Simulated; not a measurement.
Db VII, configuration [Xe] 4f14 5d9 5f14 6s2 6p6 (not the ground configuration). Method: scalar-relativistic Kohn-Sham, PBE, spin-polarised, spherical densities, finite nucleus; open shells are filled with parallel spins first (spin-orbit coupling, left out, can overturn this in heavy ions); Fermi nuclear charge, rms radius 5.96 fm (estimated from 0.836 A^(1/3) + 0.57 fm); computed with a radial shooting solver on a logarithmic mesh with Libxc functionals.

Normalised radial functions P(r) = r R(r), r in bohr:

```
   r/bohr * 6s up, o 6s down, + 6p up (the largest magnitude, 1.12, reaches the edge; | marks zero, & curves that meet)
0.0007354                             + &
 0.001133                             +  &
 0.001745                             +   &
 0.002688                             +   &
  0.00414                             |+  &
 0.006377                             | +&
 0.009822                             |& +
  0.01513                           & |   +
   0.0233                        &    |    +
   0.0359                        &    |   +
  0.05529                           + | &
  0.08517                      +      |       &
   0.1312                           + &
   0.2021                  &          |        +
   0.3113                             |+   &
   0.4794               +             |             &
   0.7385            &                |   +
    1.138  &                          |                        +
    1.752                   &         |                +
    2.699                            &|  +
    4.157                             &
```

6s up: eigenvalue -156.89 eV, 5 radial nodes at r = 0.0118, 0.0506, 0.131, 0.285, 0.600 bohr, <r> = 1.09 bohr, 90 % of the charge inside 1.53 bohr. 6s down: eigenvalue -156.58 eV, 5 radial nodes at r = 0.0118, 0.0506, 0.131, 0.285, 0.600 bohr, <r> = 1.09 bohr, 90 % of the charge inside 1.53 bohr. 6p up: eigenvalue -106.62 eV, 4 radial nodes at r = 0.0497, 0.141, 0.317, 0.691 bohr, <r> = 1.33 bohr, 90 % of the charge inside 1.89 bohr.

Cost: the run behind this took 0.26 s of wall time on one thread (processor not recorded).
